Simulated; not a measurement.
`[SiH3][O][Cd][Cl]` + `NC=O` → `O=CN[SiH3]` + `[OH][Cd][Cl]`  (ligand exchange at the Si–O bond)

Program: an electronic-structure code. Geometries: PBE0-D4/def2-TZVP. ΔE: electronic, gas phase. CCSD(T)/CBS is the MP2 limit (def2-TZVPP, def2-QZVPP) plus CCSD(T) − MP2 in def2-TZVPP, frozen cores. This one scheme is used for every species. def2 core potentials past Kr. For Cd outer-core shells are correlated without core-valence functions, which leaves a few kJ/mol of doubt a bond. One conformer a species, not always the lowest.

`[SiH3][O][Cd][Cl]`:

```xyz
7

Si   -1.189    0.373   -0.193
O     0.017   -0.703   -0.376
Cd    1.884   -0.807    0.189
Cl    4.046   -1.027    0.791
H    -0.835    1.706   -0.767
H    -2.400   -0.136   -0.889
H    -1.523    0.593    1.246
```

`NC=O`:

Z-matrix (Å, degrees):
```
N
C 1 1.351
H 1 1.003 2 121.3
H 1 1.006 2 119.3 3 -180.0
O 2 1.206 1 125.0 3 180.0
H 2 1.107 1 112.3 3 -0.0
```

`O=CN[SiH3]`:

Cartesian coordinates in Å:
```
O -0.088 1.083 1.648
C 0.692 1.097 0.723
N 0.581 0.258 -0.337
Si -0.746 -0.898 -0.374
H 1.548 1.794 0.677
H 1.272 0.335 -1.066
H -0.659 -1.838 0.765
H -2.052 -0.202 -0.383
H -0.549 -1.628 -1.653
```

`[OH][Cd][Cl]`:

Cartesian coordinates in Å:
```
O -1.373 0.263 -0.435
Cd 0.524 -0.097 -0.094
Cl 2.734 -0.513 0.157
H -1.885 0.347 0.372
```

```csv
level,ΔE (kJ/mol)
CCSD/def2-SVP,62.2
HF/def2-TZVPP,75.5
```

Question: What does CCSD(T)/CBS give? (An estimate is asked.)

Answer: Computed: +52.7 kJ/mol. The listed levels differ from it by 9.5, 22.8 kJ/mol.

Largest T1 diagnostic among the species: 0.016.

In def2-TZVPP, CCSD(T) changes the Hartree–Fock value by −19.1 kJ/mol (the triples alone add −2.7 kJ/mol) and MP2 changes it by −18.8 kJ/mol. Leaving LDA and LC-ωPBE aside and taking each functional with its dispersion term where it has one, the values, not all of them listed here, spread over 20.1 kJ/mol, from revPBE-D4 to BHLYP-D4. At CCSD(T), def2-SVP lies +7.4 kJ/mol from the extrapolated value and def2-TZVPP +3.7 kJ/mol.

CCSD(T)/CBS has its own doubt, a few kJ/mol and more with outer-core shells, so smaller differences from it don't rank the levels.

Wall times of runs on species here (4 to 9 atoms): revPBE-D4/def2-TZVPP single point (4 runs), 0.3 to 2.1 s each; CCSD(T)/def2-SVP single point (4 runs), 0.25 to 5.5 s each; PBE0-D4/def2-TZVPP single point (4 runs), 0.3 to 2.7 s each; BHLYP-D4/def2-TZVPP single point (4 runs), 0.4 to 2.9 s each; PBE0-D4/def2-TZVP relaxation (4 runs), 1.9 to 68 s each; PBE0-D4/def2-TZVP vibrational analysis (4 runs), 7 s to 1.8 min each. They ran on 2 to 4 threads of various AMD EPYC and Arm Neoverse processors (where recorded). Some hosts were shared with other jobs. The program was a development build.
